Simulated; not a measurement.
Reactions of C3H9ClS3Sn (`C[S][Sn]([Cl])([S]C)[S]C`).

Calculated with an electronic-structure code (gas phase, PBE0-D4/def2-TZVP geometries, no zero-point term in ΔE). CCSD(T)/CBS adds triple-zeta CCSD(T) − MP2 to the extrapolated MP2 energy (def2 sets, frozen cores). This one scheme is used for every species, atoms too. For atomizations the MP2-based limit and the directly extrapolated one differ by several kJ/mol either way, and by 10 to 25 for some Ge, Se and Sn compounds, so smaller differences from it don't rank the levels. Functionals use def2-TZVPP. Open shells (•) are unrestricted, without spin–orbit coupling. Spin–orbit coupling would lower the free atoms: a little for C, Cl, S; strongly for Sn. def2 core potentials past Kr. For Sn outer-core shells are correlated without core-valence functions, so the limit isn't a true one: a few kJ/mol of doubt a bond, and 10 to 20 or more in all where bonds break to atoms. Each species was taken in one conformer, which may not be the lowest.

| reaction | HF/CBS(def2) (kcal/mol) | revPBE-D4 (kcal/mol) | B2PLYP (kcal/mol) |
| --- | --- | --- | --- |
| `C[S][Sn]([Cl])([S]C)[S]C` + CH₃SH → `C[S][Sn]([S]C)([S]C)[S]C` + HCl | 12.2 | 4.7 | 7.5 |
| `C[S][Sn]([Cl])([S]C)[S]C` → 3 C• + Cl• + 9 H• + 3 S• + Sn• | 1015.0 | 1402.9 | 1380.7 |
| `C[S][Sn]([Cl])([S]C)[S]C` → `CSSC` + `C[S][Sn][Cl]` | 22.8 | 20.2 | 20.5 |
| `C[S][Sn]([Cl])([S]C)[S]C` + H–F → `C[S][Sn]([F])([S]C)[S]C` + HCl | 7.4 | 8.8 | 7.7 |
| `C[S][Sn]([Cl])([S]C)[S]C` + HCl → `C[S][Sn]([Cl])([Cl])[S]C` + CH₃SH | -11.0 | -3.5 | -6.3 |

(1) Give the CCSD(T)/CBS values in the same order. (Best estimate.)

Largest T1 diagnostic: 0.015, for `C[S][Sn][Cl]`.

## Answers

(1) The calculation gave: 5.1, 1412.6, 29.5, 10.0, -4.1 kcal/mol.

Wall times of runs on species here (2 to 21 atoms): PBE0-D4/def2-TZVPP single point (9 runs), 0.15 to 9.5 s each on 2 to 4 threads, plus one NVIDIA H100 GPU for 4 of the runs; PBE0-D4/def2-TZVP relaxation (9 runs), 0.65 to 57 s each on 2 to 4 threads, plus one NVIDIA H100 GPU for 4 of the runs. They ran on AMD EPYC 7R13 or Intel Xeon 6975P-C (where recorded). Some hosts and some GPUs were shared, and the program was a development build.
